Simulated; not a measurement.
Species: U4+. Configuration: [Rn] 5f2. All-electron calculation, Dirac Kohn-Sham, LDA (Slater exchange, Perdew-Wang correlation), spin-unpolarised, spherical densities, point nucleus; open shells are shared between the two j in proportion to 2j + 1. Program: a radial shooting solver on a logarithmic mesh with Libxc functionals.

Radial electron density D(r) = 4 pi r^2 rho(r):

| r (bohr) | D(r) (e/bohr) |
|---|---|
| 0.0007313 | 15.37 |
| 0.0008446 | 18.63 |
| 0.0009754 | 22.51 |
| 0.001136 | 27.37 |
| 0.001311 | 32.79 |
| 0.001515 | 39.09 |
| 0.001763 | 46.75 |
| 0.002036 | 55.01 |
| 0.002352 | 64.22 |
| 0.002738 | 74.89 |
| 0.003162 | 85.71 |
| 0.003651 | 96.93 |
| 0.004251 | 108.7 |
| 0.004909 | 119.4 |
| 0.00567 | 128.7 |
| 0.0066 | 136.5 |
| 0.007623 | 141.2 |
| 0.008803 | 142.8 |
| 0.01025 | 141.1 |
| 0.01184 | 137.0 |
| 0.01367 | 131.6 |
| 0.01591 | 126.6 |
| 0.01838 | 125.0 |
| 0.02122 | 128.3 |
| 0.02471 | 137.8 |
| 0.02853 | 151.3 |
| 0.03295 | 165.5 |
| 0.03836 | 176.1 |
| 0.04431 | 177.5 |
| 0.05117 | 169.7 |
| 0.05957 | 155.7 |
| 0.06879 | 145.3 |
| 0.07945 | 145.0 |
| 0.09249 | 156.3 |
| 0.1068 | 169.4 |
| 0.1234 | 171.8 |
| 0.1436 | 155.4 |
| 0.1659 | 129.3 |
| 0.1915 | 109.5 |
| 0.223 | 107.9 |
| 0.2575 | 118.8 |
| 0.2974 | 124.2 |
| 0.3462 | 110.8 |
| 0.3999 | 84.55 |
| 0.4618 | 59.63 |
| 0.5376 | 44.98 |
| 0.6209 | 40.12 |
| 0.717 | 36.61 |
| 0.8347 | 30.08 |
| 0.964 | 22.59 |
| 1.113 | 16.59 |
| 1.296 | 12.62 |
| 1.497 | 10.00 |
| 1.729 | 7.442 |
| 2.012 | 4.695 |
| 2.324 | 2.520 |
| 2.684 | 1.096 |
| 3.125 | 0.3514 |
| 3.609 | 0.09105 |
| 4.168 | 0.01754 |
| 4.852 | 0.002163 |
| 5.603 | 0.0002064 |

D(r) has 4 maxima, at r = 0.00880, 0.0422, 0.118, 0.290 bohr, and minima at 0.0181, 0.0745, 0.209 bohr, inside which lie 2.07, 10.94, 30.22 electrons.

Time and hardware: the run behind this needed 0.24 s of wall time on one thread (processor not recorded).
